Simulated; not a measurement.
Species: Rn III. Configuration: [Xe] 4f14 5d9.5 6s2 6p4 6d0.5 (fractional occupations, a model configuration).

Calculated with a radial shooting solver on a logarithmic mesh with Libxc functionals: Dirac Kohn-Sham, BLYP, spin-unpolarised, spherical densities, finite nucleus; open shells are shared between the two j in proportion to 2j + 1; Fermi nuclear charge, rms radius 5.6915 fm.

Energy parts (Ry):
| part | energy |
|---|---|
| total | -47221.8460 |
| kinetic | 55940.8211 |
| electron-nucleus | -120148.4063 |
| Hartree | 17834.7550 |
| exchange-correlation | -849.0158 |

Orbitals (lengths in bohr, moments of r in powers of bohr; <r^-3> diverges for s and p1/2; r(90%) holds 90 % of the orbital's charge):
orbital     occ.  eigenvalue (Ry)      <r^2>      <r>  r(90%)  <r^-3>  small-component weight
1s1/2          2        -7231.465  0.0003154  0.01505  0.0277       -                1.09e-01
2s1/2          2        -1317.187   0.004698  0.06253  0.0985       -                2.53e-02
2p1/2          2        -1268.150   0.003277  0.05102  0.0857       -                2.55e-02
2p3/2          4        -1065.943   0.004451  0.06045  0.0982   27710                2.21e-02
3s1/2          2        -324.3613    0.03039   0.1626   0.240       -                8.60e-03
3p1/2          2        -301.9402    0.02747   0.1532   0.231       -                8.56e-03
3p3/2          4        -256.2082    0.03371   0.1703   0.255    6675                7.57e-03
3d3/2          4        -219.5244    0.02553   0.1475   0.229    1179                7.46e-03
3d5/2          6        -209.9478    0.02721   0.1526   0.236   940.7                7.20e-03
4s1/2          2        -78.68094     0.1436   0.3565   0.511       -                3.03e-03
4p1/2          2        -68.76749     0.1446   0.3563   0.517       -                2.93e-03
4p3/2          4        -57.26890     0.1742   0.3915   0.567    1690                2.55e-03
4d3/2          4        -41.15525     0.1776   0.3924   0.583   274.7                2.34e-03
4d5/2          6        -39.01272     0.1875   0.4033   0.599   213.8                2.25e-03
4f5/2          6        -17.97566     0.1935   0.4042   0.635   49.69                1.90e-03
4f7/2          8        -17.45773     0.1990   0.4100   0.643   46.87                1.86e-03
5s1/2          2        -16.54353     0.6606   0.7684    1.09       -                8.87e-04
5p1/2          2        -12.93754     0.7366   0.8094    1.16       -                7.99e-04
5p3/2          4        -10.51455     0.8953   0.8924    1.28   353.2                6.75e-04
5d3/2        3.8         -5.31428      1.250    1.046    1.54   43.58                4.92e-04
5d5/2        5.7         -4.98116      1.330    1.079    1.59   33.35                4.65e-04
6s1/2          2         -3.12780      3.546    1.781    2.54       -                1.89e-04
6p1/2    1.33333         -2.20250      4.646    2.033    2.94       -                1.44e-04
6p3/2    2.66667         -1.85711      5.787    2.270    3.28   49.28                1.16e-04
6d3/2        0.2         -0.86116      12.75    3.350    4.96   3.460                5.21e-05
6d5/2        0.3         -0.83480      13.49    3.448    5.09   2.662                4.94e-05

The highest occupied level is 6d5/2 at -11.358 eV. The electron density at the nucleus is 3.761e+06 e/bohr^3. The density falls to 0.001 e/bohr^3 at r = 4.22 bohr. Summed over all electrons, <r^2> = 60.43 bohr^2, which gives a Langevin (diamagnetic) susceptibility term of -47.9 x 10^-6 cm^3/mol.

Time and hardware: the calculation behind this took 0.23 s of wall time on one thread (processor not recorded).
